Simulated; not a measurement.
All-electron atom: Ac III in [Rn] 7s1. Calculated with a radial shooting solver on a logarithmic mesh with Libxc functionals: scalar-relativistic Kohn-Sham, LDA (Slater exchange, Perdew-Wang correlation), spin-polarised, spherical densities, point nucleus; open shells are filled with parallel spins first (spin-orbit coupling, left out, can overturn this in heavy ions).

Unscreened Slater integrals over Kohn-Sham orbitals (cm^-1). They are taken over the spin-up orbitals.

F0(7s,7s): 53867
F0(7s,6p): 64586
G1(7s,6p): 7375.9
F0(7s,6s): 66413
G0(7s,6s): 3297.8
F0(7s,5d): 69618
G2(7s,5d): 3044.7
F0(6p,6p): 101460
F2(6p,6p): 55521
F0(6p,6s): 110580
G1(6p,6s): 69231
F0(6p,5d): 123680
F2(6p,5d): 41488
G1(6p,5d): 13017
G3(6p,5d): 12206
F0(6s,6s): 124040
F0(6s,5d): 145840
G2(6s,5d): 26534
F0(5d,5d): 205420
F2(5d,5d): 108860
F4(5d,5d): 73907

The run behind this took 0.45 s on one thread of Arm Neoverse N1. The host was shared with other jobs, which can slow a run.
